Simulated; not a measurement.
Results at the PBE0-D4/def2-TZVP geometry: HOMO energy (PBE/def2-TZVPP) -6.56 eV; size of the dipole moment (B3LYP/def2-TZVPP) 3.81 D; HOMO–LUMO gap (ωB97M-V/def2-TZVPP) 9.37 eV.

Each molecule was computed in one conformer, which needn't be the lowest.

**Question.** Which molecule gave them?
A. `C[O][W](=[O])(=[S])[Cl]`
B. `[O]=[W]([OH])([Cl])([Cl])[Cl]`
C. `[CH3][W](=[O])(=[O])[F]`
D. `[NH]=[W](=[NH])([NH2])[Cl]`

**Answer.** A. The others give `[O]=[W]([OH])([Cl])([Cl])[Cl]`: -7.40, 2.73, 8.89; `[CH3][W](=[O])(=[O])[F]`: -7.64, 3.01, 11.34; `[NH]=[W](=[NH])([NH2])[Cl]`: -6.39, 3.17, 10.81.

B3LYP here is the variant with VWN-RPA as its local correlation; programs differ in this.

Wall-clock times of runs on species here: PBE0-D4/def2-TZVP vibrational analysis (4 runs), 67 s to 3.2 min each. They ran on 4 threads of various Arm Neoverse and Intel Xeon processors. Shared hosts; development build.
